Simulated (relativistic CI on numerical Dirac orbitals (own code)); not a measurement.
Inner-shell lines of Lr⁷⁰⁺

Calculated at this level of theory: Dirac-Coulomb-Breit CI, KLI orbitals optimised for each configuration, QED by a radiative potential, unscaled Slater integrals (own radial code, finite nucleus).

Configurations in the expansion (outside the closed core [Ne] 3s2 3d10): 3p6 4s2 4p3, 3p5 4s2 4p3 4d, 3p5 4s2 4p3 5s, 3p5 4s2 4p3 5d, 3p6 4s 4p4, 3p5 4s 4p4 5s. Levels of other configurations are missing.

The table holds the strongest lines. The upper levels have an inner-shell vacancy. Auger decay, open to those above the ionisation limit, is not computed, and radiative decays to configurations outside the model are missing too. Absolute energies can be off by a few tenths of a per cent, so close lines can change order. LS names give the leading component, which can be well under half, for lower levels too. Brackets number the levels in order of energy.

```
  λ (Å)                        Upper                    Lower   A (s⁻¹)  gA (s⁻¹)
2.31449   3p5 4s2 4p3 4d 2D_5/2 [28]  3p6 4s2 4p3 2P°_3/2 [1]  2.01e+14  1.21e+15
2.31398   3p5 4s2 4p3 4d 2D_5/2 [86]  3p6 4s2 4p3 2D°_5/2 [3]  1.11e+14  6.65e+14
 2.3124   3p5 4s2 4p3 4d 2P_3/2 [81]  3p6 4s2 4p3 4S°_3/2 [2]  1.42e+14  5.67e+14
2.31144   3p5 4s2 4p3 4d 4P_5/2 [83]  3p6 4s2 4p3 4S°_3/2 [2]  4.83e+14  2.90e+15
2.31136   3p5 4s2 4p3 4d 2D_3/2 [30]  3p6 4s2 4p3 2P°_3/2 [1]  1.71e+14  6.84e+14
2.31087   3p5 4s2 4p3 4d 2F_7/2 [90]  3p6 4s2 4p3 2D°_5/2 [3]  4.96e+14  3.97e+15
2.30973   3p5 4s2 4p3 4d 2D_5/2 [32]  3p6 4s2 4p3 2P°_3/2 [1]  3.15e+14  1.89e+15
2.30956   3p5 4s2 4p3 4d 2P_1/2 [33]  3p6 4s2 4p3 2P°_3/2 [1]  3.31e+14  6.63e+14
 2.3084  3p5 4s2 4p3 4d 2D_3/2 [100]  3p6 4s2 4p3 2P°_1/2 [4]  3.31e+14  1.33e+15
2.30804  3p5 4s2 4p3 4d 2D_5/2 [135]  3p6 4s2 4p3 2P°_3/2 [8]  4.81e+14  2.89e+15
2.30604   3p5 4s2 4p3 4d 2D_5/2 [93]  3p6 4s2 4p3 2D°_5/2 [3]  2.73e+14  1.64e+15
2.30504  3p5 4s2 4p3 4d 2P_3/2 [140]  3p6 4s2 4p3 2P°_3/2 [8]  4.77e+14  1.91e+15
 2.3047   3p5 4s2 4p3 4d 2P_3/2 [35]  3p6 4s2 4p3 2P°_3/2 [1]  3.58e+14  1.43e+15
2.30445   3p5 4s2 4p3 4d 2P_3/2 [92]  3p6 4s2 4p3 4S°_3/2 [2]  2.48e+14  9.94e+14
2.30331  3p5 4s2 4p3 4d 2D_3/2 [100]  3p6 4s2 4p3 2D°_5/2 [3]  1.59e+14  6.38e+14
1.78732  3p5 4s2 4p3 4d 2D_3/2 [242]  3p6 4s2 4p3 2P°_1/2 [4]  1.33e+14  5.33e+14
1.78679  3p5 4s2 4p3 4d 2D_5/2 [157]  3p6 4s2 4p3 2P°_3/2 [1]  1.92e+14  1.15e+15
1.78667  3p5 4s2 4p3 4d 2D_3/2 [238]  3p6 4s2 4p3 4S°_3/2 [2]  1.74e+14  6.94e+14
1.78655  3p5 4s2 4p3 4d 2F_7/2 [241]  3p6 4s2 4p3 2D°_5/2 [3]  1.87e+14  1.50e+15
1.78289  3p5 4s2 4p3 4d 2D_5/2 [243]  3p6 4s2 4p3 2D°_5/2 [3]  1.17e+14  7.02e+14
1.78235  3p5 4s2 4p3 4d 2P_3/2 [244]  3p6 4s2 4p3 2D°_5/2 [3]  1.30e+14  5.22e+14
1.71572  3p5 4s2 4p3 5d 2D_5/2 [185]  3p6 4s2 4p3 2P°_3/2 [1]  2.22e+14  1.33e+15
1.71568  3p5 4s2 4p3 5d 2P_3/2 [186]  3p6 4s2 4p3 2P°_3/2 [1]  2.76e+14  1.10e+15
1.71519  3p5 4s2 4p3 5d 2P_1/2 [187]  3p6 4s2 4p3 2P°_3/2 [1]  3.00e+14  6.01e+14
1.71398  3p5 4s2 4p3 5d 2F_7/2 [326]  3p6 4s2 4p3 2D°_5/2 [3]  1.47e+14  1.18e+15
 1.7139  3p5 4s2 4p3 5d 4P_5/2 [312]  3p6 4s2 4p3 4S°_3/2 [2]  2.00e+14  1.20e+15
1.71372  3p5 4s2 4p3 5d 2P_3/2 [327]  3p6 4s2 4p3 2D°_5/2 [3]  1.51e+14  6.03e+14
1.71371  3p5 4s2 4p3 5d 4P_3/2 [315]  3p6 4s2 4p3 4S°_3/2 [2]  1.66e+14  6.65e+14
1.71366  3p5 4s2 4p3 5d 2D_5/2 [328]  3p6 4s2 4p3 2D°_5/2 [3]  2.27e+14  1.36e+15
1.71354  3p5 4s2 4p3 5d 2P_3/2 [331]  3p6 4s2 4p3 2D°_5/2 [3]  1.32e+14  5.30e+14
1.71328  3p5 4s2 4p3 5d 2D_3/2 [336]  3p6 4s2 4p3 2P°_1/2 [4]  1.80e+14  7.19e+14
1.70736  3p5 4s2 4p3 5d 2F_7/2 [347]  3p6 4s2 4p3 2D°_5/2 [3]  7.35e+13  5.88e+14
1.39856  3p5 4s2 4p3 5d 2D_5/2 [479]  3p6 4s2 4p3 2D°_5/2 [3]  9.09e+13  5.45e+14
1.39822  3p5 4s2 4p3 5d 4G_5/2 [476]  3p6 4s2 4p3 4S°_3/2 [2]  9.15e+13  5.49e+14
1.39816  3p5 4s2 4p3 5d 2D_5/2 [439]  3p6 4s2 4p3 2P°_3/2 [1]  1.26e+14  7.57e+14
```

The calculation behind this needed 0.95 s of wall time on one thread (processor not recorded).
